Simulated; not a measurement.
Species: Rf+. Configuration: [Rn] 5f14 6d1 7s2. Method: scalar-relativistic Kohn-Sham, PBEsol, spin-unpolarised, spherical densities, point nucleus; hard spherical wall at 6 bohr; computed with a radial shooting solver on a logarithmic mesh with Libxc functionals. Some entries of the table are withheld. Estimate them.

orbital  occ.  eigenvalue (hartree)  <r^2> (bohr^2)
1s          2             -5816.493       0.0001798
2s          2             -1143.211        0.002644
2p          6             -897.1594        0.002578
3s          2             -299.6877         0.01706
3p          6             -233.3212         0.01950
3d         10             -187.2695         0.01646
4s          2             -81.86685         0.07687
4p          6             -60.35634         0.09392
4d         10             -42.80813          0.1013
4f         14                   (1)         0.09409
5s          2             -19.61801          0.3070
5p          6             -12.63742          0.4038
5d         10              -6.50392          0.5376
6s          2              -3.13952           1.445
6p          6              -1.50830           2.385
5f         14              -0.92298           1.067
7s          2              -0.43497           9.061
6d          1                   (2)           6.316
7p          0              -0.15657           12.65
6f          0               0.20943           14.33
7d          0               0.22339           14.62

Answer. 
(1) 4f eigenvalue (hartree): -25.52227
(2) 6d eigenvalue (hartree): -0.32088

Time and hardware: the calculation behind this took 0.29 s of wall time on one thread of Arm Neoverse N1. The host was shared with other jobs, which can slow a run.
